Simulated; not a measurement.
The numbers below are computed, except where a source is named.
Species: Sg4+. Configuration: [Rn] 5f14 7p2 (not the ground configuration). Code: a radial shooting solver on a logarithmic mesh with Libxc functionals. Model: scalar-relativistic Kohn-Sham, PBE, spin-polarised, spherical densities, finite nucleus; open shells are filled with parallel spins first (spin-orbit coupling, left out, can overturn this in heavy ions); Fermi nuclear charge, rms radius 5.97 fm (estimated from 0.836 A^(1/3) + 0.57 fm).

Local quantities along the radius. ELF = 1/(1 + alpha^2) is the electron localisation function; alpha = (tau - tau_W)/tau_unif compares the Pauli kinetic energy density with that of the uniform gas (summed over spins); s = |grad rho|/(2 (3 pi^2)^(1/3) rho^(4/3)) is the reduced gradient; -r V(r) is the screened charge that the Kohn-Sham potential of spin up presents (atomic units). tau is taken from the large components.

r (bohr),ELF,alpha,s,-r V(r)
0.0005551,1.000,0.01307,1.267,105.6
0.0007584,1.000,0.01560,1.085,105.4
0.001036,1.000,0.01925,0.9430,105.2
0.001415,0.999,0.02481,0.8380,104.9
0.001934,0.999,0.03377,0.7661,104.4
0.002642,0.998,0.04936,0.7245,103.8
0.003609,0.994,0.07908,0.7118,103.1
0.00493,0.980,0.1419,0.7267,102.0
0.006736,0.923,0.2885,0.7612,100.7
0.009276,0.704,0.6490,0.7761,98.91
0.01267,0.396,1.236,0.6610,96.67
0.01731,0.363,1.326,0.4004,93.83
0.02365,0.604,0.8089,0.2838,90.33
0.03231,0.752,0.5747,0.3634,85.98
0.04414,0.600,0.8167,0.4748,80.69
0.06031,0.348,1.368,0.3451,74.41
0.08239,0.574,0.8622,0.1982,67.25
0.1126,0.674,0.6952,0.3603,59.21
0.155,0.342,1.388,0.3516,50.27
0.2118,0.586,0.8403,0.1700,41.43
0.2893,0.665,0.7097,0.4198,32.88
0.3952,0.292,1.557,0.4337,25.11
0.5399,0.601,0.8156,0.2348,18.43
0.7376,0.565,0.8782,0.4217,12.82
1.008,0.488,1.024,0.5126,9.003
1.377,0.527,0.9465,0.8047,6.807
1.881,0.137,2.507,1.435,5.583
2.59,0.301,1.525,0.7215,5.191
3.538,0.658,0.7212,1.651,4.800
4.834,0.210,1.938,5.042,4.543
6.604,0.003,17.00,23.72,4.249

On this mesh the ELF has minima near r = 0.015, 0.060, 0.16, 0.40, 1.0, 2.2 bohr, which separate the shells, and maxima near 0.032 (0.75), 0.097 (0.69), 0.25 (0.70), 0.63 (0.64), 1.2 (0.53), 3.5 (0.66).

The run behind this took 0.49 s (wall time) on one thread (processor not recorded).
